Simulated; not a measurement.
Species: C2H2Cl2, charge 0, singlet. C2H2Cl2 (SMILES Cl/C=C\Cl).
B3LYP-D3(BJ)/def2-TZVP minimum from the program:
```
C
C 1 1.3247
H 1 1.0801 2 120.58
H 2 1.0801 1 120.58 3 0.00
Cl 2 1.7206 4 114.38 1 180.00
Cl 1 1.7206 3 114.38 2 180.00
```
Charge 0, spin multiplicity 1.

Property: atomisation energy (electronic, to ground-state atoms), in kcal/mol. Open shells are spin-unrestricted; no spin-orbit coupling. CBS(X,Y): correlation extrapolated as X^-3, Hartree-Fock from the larger set. A bracket is a step between two methods taken in the basis named. Functionals run without relativity, which enters their misses. 'core' is core correlation in cc-pwCVTZ (1s frozen past Ne), 'X2C' scalar relativity in cc-pVTZ-DK, both at CCSD(T). Where a partner has so few electrons that a lower coupled-cluster level is exact, that level stands in.

CCSD(T)/CBS(cc-pV(T+d)Z,cc-pV(Q+d)Z) + [CCSDT(Q) - CCSD(T)]/cc-pV(D+d)Z + core + X2C gives 522.7 kcal/mol.

Problem. What does PBE/def2-TZVPD give here, and how do the other levels compare?

Solution. PBE gives 541.2 kcal/mol, 18.5 kcal/mol above it. Differences of the others: B3LYP/def2-TZVPD -9.5; PBE0/def2-TZVPD 4.5; wB97M-V/def2-TZVPD 0.5; CCSD(T)/CBS(cc-pV(T+d)Z,cc-pV(Q+d)Z) + core + X2C -0.6 kcal/mol. Nearer than PBE: B3LYP/def2-TZVPD, PBE0/def2-TZVPD, wB97M-V/def2-TZVPD, CCSD(T)/CBS(cc-pV(T+d)Z,cc-pV(Q+d)Z) + core + X2C.
